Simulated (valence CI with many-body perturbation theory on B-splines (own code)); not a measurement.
# Md⁹⁵⁺: electric-dipole lines

Computed by relativistic CI+MBPT: four valence electrons over a frozen Dirac-Fock core [He], radial functions for each j: 11 s, 11 p, 9 d, 7 f, 5 g, 2 h, 1 i, with the one-electron correlation potential Σ1 (screened to all orders), the two-electron term Σ2, the three-electron term Σ3, Breit, model QED; selected single and double excitations, second order for the rest (own B-spline code, finite nucleus).

No measured spectrum was set against this ion. As an estimate, large intervals hold to a few tenths of a per cent, small ones and those within an open d or f shell to about a per cent. Among the levels kept, up to 330 cm⁻¹ of a level comes from second order outside the variational space, and about a tenth of that is noise between levels of different J, which matters for small intervals.

Lines 101 to 150 of 251 in falling wavelength, among levels below 31430 eV, chosen from the strongest by gf and those to the six lowest levels. Wavelengths and rates use the calculated energies. Electric multipoles are in the length gauge, E1 and E2 with the static RPA response of the core. Weak lines are less certain than strong ones. Lines between different terms over intervals too small for the method are left out, as are lines whose strength nearly cancels. The highest levels of a list are the least certain.

Levels are named by their leading jj configuration (3d3/2^4 stands for four electrons in 3d with j = 3/2), which in mixed levels can hold well under half, so a name can repeat and another be missing. Letters in brackets count levels of one name in rising energy.

| λ vac (Å) | Upper | Lower | A (s⁻¹) | S (a.u.) with core polarisation | S without |
| --- | --- | --- | --- | --- | --- |
| 1.749 | (2s 2p1/2 2p3/2^2) J=2 [b] | (2s^2 2p1/2 2p3/2) J=1 | 4.05e+13 | 5.35e-04 | 5.36e-04 |
| 1.747 | (2s 2p1/2 2p3/2^2) J=1 [b] | (2s^2 2p1/2 2p3/2) J=1 | 1.31e+13 | 1.03e-04 | 1.03e-04 |
| 1.742 | (2p1/2^2 2p3/2^2) J=2 | (2s 2p1/2^2 2p3/2) J=2 | 2.66e+14 | 3.47e-03 | 3.47e-03 |
| 1.740 | (2s 2p3/2^3) J=1 | (2s^2 2p3/2^2) J=2 | 4.58e+14 | 3.57e-03 | 3.58e-03 |
| 1.730 | (2p1/2 2p3/2^3) J=2 | (2s 2p1/2 2p3/2^2) J=3 | 1.31e+14 | 1.67e-03 | 1.67e-03 |
| 1.723 | (2p1/2 2p3/2^3) J=1 | (2s 2p1/2 2p3/2^2) J=2 [a] | 1.60e+14 | 1.21e-03 | 1.21e-03 |
| 1.612 | (2s 2p1/2^2 4p1/2) J=1 | (2s 2p1/2^2 3s) J=0 | 1.22e+14 | 7.55e-04 | 7.55e-04 |
| 1.598 | (2s^2 2p1/2 4p1/2) J=1 | (2s^2 2p1/2 3s) J=1 | 2.48e+14 | 1.50e-03 | 1.50e-03 |
| 1.598 | (2s 2p1/2^2 4p1/2) J=0 | (2s 2p1/2^2 3s) J=1 | 3.81e+14 | 7.67e-04 | 7.67e-04 |
| 1.598 | (2s^2 2p1/2 4p1/2) J=1 | (2s^2 2p1/2 3s) J=0 | 1.24e+14 | 7.48e-04 | 7.48e-04 |
| 1.598 | (2s 2p1/2^2 4p1/2) J=1 | (2s 2p1/2^2 3s) J=1 | 2.51e+14 | 1.51e-03 | 1.51e-03 |
| 1.593 | (2s^2 2p1/2 4p1/2) J=0 | (2s^2 2p1/2 3s) J=1 | 3.65e+14 | 7.27e-04 | 7.27e-04 |
| 1.481 | (2s^2 2p1/2 4d3/2) J=1 | (2s^2 2p1/2 3p1/2) J=0 | 2.59e+14 | 1.25e-03 | 1.25e-03 |
| 1.467 | (2s^2 2p1/2 4d3/2) J=2 | (2s^2 2p1/2 3p1/2) J=1 | 3.93e+14 | 3.07e-03 | 3.07e-03 |
| 1.465 | (2s^2 2p1/2 4d3/2) J=1 | (2s^2 2p1/2 3p1/2) J=1 | 1.28e+14 | 5.97e-04 | 5.97e-04 |
| 1.449 | (2s^2 2p1/2 4p3/2) J=2 | (2s^2 2p1/2 3s) J=1 | 1.10e+14 | 8.27e-04 | 8.27e-04 |
| 1.449 | (2s^2 2p1/2 4p3/2) J=1 | (2s^2 2p1/2 3s) J=0 | 7.18e+13 | 3.23e-04 | 3.23e-04 |
| 0.9232 | (2p1/2 2p3/2^3) J=1 | (2s 2p1/2^2 2p3/2) J=1 | 4.82e+11 | 5.62e-07 | 5.62e-07 |
| 0.9192 | (2s 2p1/2 2p3/2^2) J=1 [a] | (2s^2 2p1/2^2) J=0 | 3.55e+11 | 4.08e-07 | 4.09e-07 |
| 0.9107 | (2s 2p3/2^3) J=1 | (2s^2 2p1/2 2p3/2) J=1 | 4.81e+11 | 5.37e-07 | 5.38e-07 |
| 0.7869 | (2s^2 2p1/2 3p1/2) J=1 | (2s 2p1/2^2 2p3/2) J=1 | 4.27e+11 | 3.08e-07 | 3.08e-07 |
| 0.7823 | (2s^2 2p1/2 3p1/2) J=0 | (2s 2p1/2^2 2p3/2) J=1 | 1.73e+13 | 4.08e-06 | 4.08e-06 |
| 0.7800 | (2s^2 2p1/2 3p1/2) J=1 | (2s 2p1/2^2 2p3/2) J=2 | 6.80e+11 | 4.78e-07 | 4.77e-07 |
| 0.7702 | (2p1/2^2 2p3/2 3s) J=1 | (2p1/2^2 2p3/2^2) J=0 | 4.14e+14 | 2.80e-04 | 2.80e-04 |
| 0.7701 | (2s 2p1/2^2 3s) J=1 | (2s 2p1/2^2 2p3/2) J=1 | 2.01e+14 | 1.36e-04 | 1.36e-04 |
| 0.7689 | (2s 2p1/2 2p3/2 3s) J=2 [b] | (2s 2p1/2 2p3/2^2) J=1 [b] | 4.23e+14 | 4.74e-04 | 4.74e-04 |
| 0.7687 | (2s 2p1/2 2p3/2 3s) J=1 [a] | (2s 2p1/2 2p3/2^2) J=0 | 3.14e+14 | 2.11e-04 | 2.11e-04 |
| 0.7668 | (2s 2p1/2^2 3s) J=0 | (2s 2p1/2^2 2p3/2) J=1 | 1.19e+15 | 2.64e-04 | 2.64e-04 |
| 0.7660 | (2p1/2^2 2p3/2 3s) J=2 | (2p1/2^2 2p3/2^2) J=2 | 6.23e+14 | 6.91e-04 | 6.91e-04 |
| 0.7653 | (2p1/2^2 2p3/2 3s) J=1 | (2p1/2^2 2p3/2^2) J=2 | 1.03e+15 | 6.84e-04 | 6.84e-04 |
| 0.7647 | (2s^2 2p3/2 3s) J=1 | (2s^2 2p3/2^2) J=0 | 4.20e+14 | 2.78e-04 | 2.78e-04 |
| 0.7645 | (2s 2p1/2 2p3/2 3s) J=1 [b] | (2s 2p1/2 2p3/2^2) J=1 [b] | 2.59e+14 | 1.71e-04 | 1.71e-04 |
| 0.7642 | (2s 2p1/2 2p3/2 3s) J=1 [b] | (2s 2p1/2 2p3/2^2) J=2 [b] | 8.65e+14 | 5.72e-04 | 5.71e-04 |
| 0.7640 | (2s 2p1/2 2p3/2 3s) J=0 | (2s 2p1/2 2p3/2^2) J=1 [a] | 8.35e+14 | 1.84e-04 | 1.84e-04 |
| 0.7635 | (2s 2p1/2^2 3s) J=1 | (2s 2p1/2^2 2p3/2) J=2 | 1.05e+15 | 6.90e-04 | 6.89e-04 |
| 0.7633 | (2s 2p1/2 2p3/2 3s) J=2 [c] | (2s 2p1/2 2p3/2^2) J=2 [b] | 4.79e+14 | 5.25e-04 | 5.25e-04 |
| 0.7633 | (2s 2p1/2 2p3/2 3s) J=3 | (2s 2p1/2 2p3/2^2) J=3 | 5.60e+14 | 8.60e-04 | 8.60e-04 |
| 0.7632 | (2s 2p1/2 2p3/2 3s) J=1 [c] | (2s 2p1/2 2p3/2^2) J=1 [a] | 4.81e+14 | 3.17e-04 | 3.17e-04 |
| 0.7631 | (2s 2p1/2 2p3/2 3s) J=2 [a] | (2s 2p1/2 2p3/2^2) J=2 [a] | 5.59e+14 | 6.13e-04 | 6.12e-04 |
| 0.7626 | (2s^2 2p1/2 3s) J=1 | (2s^2 2p1/2 2p3/2) J=2 | 1.03e+15 | 6.79e-04 | 6.79e-04 |
| 0.7621 | (2s^2 2p1/2 3s) J=0 | (2s^2 2p1/2 2p3/2) J=1 | 1.25e+15 | 2.72e-04 | 2.72e-04 |
| 0.7620 | (2s^2 2p1/2 3s) J=1 | (2s^2 2p1/2 2p3/2) J=1 | 2.06e+14 | 1.35e-04 | 1.35e-04 |
| 0.7611 | (2s 2p1/2 2p3/2 3s) J=2 [b] | (2s 2p1/2 2p3/2^2) J=3 | 8.69e+14 | 9.46e-04 | 9.45e-04 |
| 0.7609 | (2s 2p1/2 2p3/2 3s) J=1 [a] | (2s 2p1/2 2p3/2^2) J=2 [a] | 9.45e+14 | 6.17e-04 | 6.16e-04 |
| 0.7606 | (2s^2 2p3/2 3s) J=2 | (2s^2 2p3/2^2) J=2 | 6.30e+14 | 6.84e-04 | 6.83e-04 |
| 0.7599 | (2s^2 2p3/2 3s) J=1 | (2s^2 2p3/2^2) J=2 | 1.04e+15 | 6.79e-04 | 6.78e-04 |
| 0.7382 | (2s 2p1/2 2p3/2 3p1/2) J=1 [a] | (2s^2 2p3/2^2) J=2 | 6.38e+11 | 3.80e-07 | 3.80e-07 |
| 0.7336 | (2s 2p1/2^2 3p1/2) J=1 | (2s^2 2p1/2 2p3/2) J=2 | 5.86e+11 | 3.43e-07 | 3.43e-07 |
| 0.7330 | (2s 2p1/2^2 3p1/2) J=1 | (2s^2 2p1/2 2p3/2) J=1 | 1.91e+11 | 1.11e-07 | 1.11e-07 |
| 0.7329 | (2s 2p1/2 2p3/2 3p1/2) J=2 [b] | (2s^2 2p3/2^2) J=2 | 1.67e+12 | 1.62e-06 | 1.62e-06 |

Time and hardware: the run behind this took 4.1 min of wall time on one thread of Intel Xeon Platinum 8259CL (Skylake/Cascade Lake). The host was shared, so the time is rough.
